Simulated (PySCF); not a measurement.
PySCF input file for Al2(mu-OMe)2(F)4 (C2H6Al2F4O2), SMILES C[O][Al]([F])[F].C[O][Al]([F])[F] (of the two monomers; the molecule is their bridged dimer), neutral, multiplicity 1, KT2/pcSseg-1. Geometry: r2SCAN-D4/def2-SVP. The isomer is the one that the SMILES or the coordinates give; other isomers of the formula were not compared. Other conformers were not sampled.

```python
import numpy as np
from pyscf import gto, scf, dft
from pyscf.prop.nmr import rks as nmr

mol = gto.M(
    atom='''
    Al    0.00000000   -0.00000001    1.37741624
    Al   -0.00000000    0.00000001   -1.37741624
    O    -0.45596661    1.11713453    0.00000001
    C    -0.47187555    2.55295355    0.00000002
    H     0.05112744    2.92047743    0.89484749
    H    -1.51195709    2.90926333    0.00000002
    H     0.05112744    2.92047745   -0.89484745
    F     1.24299622    0.68844021    2.23891183
    F    -1.24299622   -0.68844024    2.23891182
    O     0.45596661   -1.11713453   -0.00000001
    C     0.47187555   -2.55295355   -0.00000002
    H    -0.05112744   -2.92047743   -0.89484749
    H    -0.05112744   -2.92047745    0.89484745
    H     1.51195709   -2.90926333   -0.00000002
    F     1.24299622    0.68844024   -2.23891182
    F    -1.24299622   -0.68844021   -2.23891183
    ''',
    basis='pcSseg-1',
    charge=0,
    spin=0,
    max_memory=1600,
    verbose=3,
)
mf = dft.RKS(mol, xc='kt2').density_fit(auxbasis='def2-universal-jkfit')
mf.grids.level = 3
mf.conv_tol = 1e-10
mf.max_cycle = 100
mf.kernel()
n = nmr.NMR(mf)
n.verbose = 2
n.max_cycle_cphf = 60
sigma = n.kernel()
print('atom   isotropic/ppm   span/ppm')
for i, s in enumerate(sigma):
    w = np.linalg.eigvalsh((s + s.T) / 2)
    print(f'{mol.atom_symbol(i):2s}{i + 1:3d} {w.mean():14.3f} {w[2] - w[0]:11.3f}')
```

Log of the run:

```
converged SCF energy = -1128.02431200283
atom   isotropic/ppm   span/ppm
Al  1        514.745      99.848
Al  2        514.745      99.848
O   3        313.010      46.536
C   4        125.775      92.592
H   5         27.236      11.755
H   6         27.334      11.780
H   7         27.236      11.755
F   8        378.564     125.950
F   9        378.564     125.950
O  10        313.010      46.536
C  11        125.775      92.592
H  12         27.236      11.755
H  13         27.236      11.755
H  14         27.334      11.780
F  15        378.564     125.950
F  16        378.564     125.950
```

The calculation finished and met its thresholds.

Cost: very roughly 2.9 core-minutes.
